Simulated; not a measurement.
A structure relaxed at PBE0-D4/def2-TZVP, charge 0, multiplicity 1:

```tsv
atom	x (Å)	y (Å)	z (Å)
N1	1.281	-0.944	-0.784
B2	0.277	-0.204	-0.169
O3	-0.354	-0.361	1.065
C4	-1.080	0.796	0.661
O5	-0.418	0.929	-0.593
H6	1.644	-0.711	-1.690
H7	1.696	-1.750	-0.354
H8	-2.149	0.593	0.545
H9	-0.897	1.650	1.319
```

Problem. Give its formula and SMILES.

Solution. CH4BNO2, `NB1OCO1`.

Problem. Point group (tolerance 0.08 Å, 0.16 Å for H)?

Solution. C2v.

Problem. Summarise the bond lengths by kind.

Solution. 1 × B–N 1.391 Å; 2 × H–N 1.003 Å; 2 × B–O 1.395 Å; 2 × C–O 1.424 Å; 2 × C–H 1.094 Å.

Computed with an electronic-structure code.

Wall-clock time of a run on this molecule: PBE0-D4/def2-TZVP vibrational analysis, 1.8 min. It ran on 2 threads of Arm Neoverse V2. Shared host; development build.
